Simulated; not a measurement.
Coulomb parameter of the 5f shell of the americium ion Am+ in the model configuration [Rn] 5f5.5 7s1 7p1.5, as a second difference U = [E(n + 1) + E(n - 1) - 2 E(n)] / (1)^2 with all orbitals relaxed. "Bare": the charge of the atom changes with n. "Screened": the 7p shell takes up the change at fixed total charge, which measures U(5f,5f) + U(7p,7p) - 2 U(5f,7p). All-electron calculation, scalar-relativistic Kohn-Sham, PBE, spin-unpolarised, spherical densities, point nucleus. Program: a radial shooting solver on a logarithmic mesh with Libxc functionals.

[
 {"case": "start", "configuration": "[Rn] 5f5.5 7s1 7p1.5", "E - E(n) (eV)": "0.000"},
 {"case": "bare +1", "configuration": "[Rn] 5f6.5 7s1 7p1.5", "E - E(n) (eV)": "-12.618"},
 {"case": "bare -1", "configuration": "[Rn] 5f4.5 7s1 7p1.5", "E - E(n) (eV)": "25.244"},
 {"case": "screened +1", "configuration": "[Rn] 5f6.5 7s1 7p0.5", "E - E(n) (eV)": "-8.682"},
 {"case": "screened -1", "configuration": "[Rn] 5f4.5 7s1 7p2.5", "E - E(n) (eV)": "14.263"}
]

U(bare) = 12.626 eV, U(screened by 7p) = 5.581 eV, against the Slater integral F0(5f,5f) = 20.202 eV with frozen orbitals.

Run times: 5 timed runs behind this needed 0.21 to 0.22 s of wall time each (median 0.22 s), on one thread (processor not recorded).
